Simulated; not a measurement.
Harmonic frequencies (cm⁻¹) at PBE0-D4/def2-TZVP from the program: 91, 135, 161, 330, 522, 580, 581, 716, 789, 839, 877, 888, 896, 922, 932, 983, 1036, 1039, 1113, 1173, 1319, 2149, 2149, 2161, 2652, 2664, 3146.

Problem. Which molecule is it?
A. `[GeH3][CH]1BOB1`
B. `BrC1=C[B]1[SnH3]`
C. `[CH3][AlH][AlH][F]`
D. `C1=NCCO1`

Solution. A.

Wall times of runs on species here: PBE0-D4/def2-TZVP vibrational analysis (4 runs), 98 s to 3.6 min each. They ran on 2 to 4 threads of various Arm Neoverse and Intel Xeon processors. Shared hosts; development build.
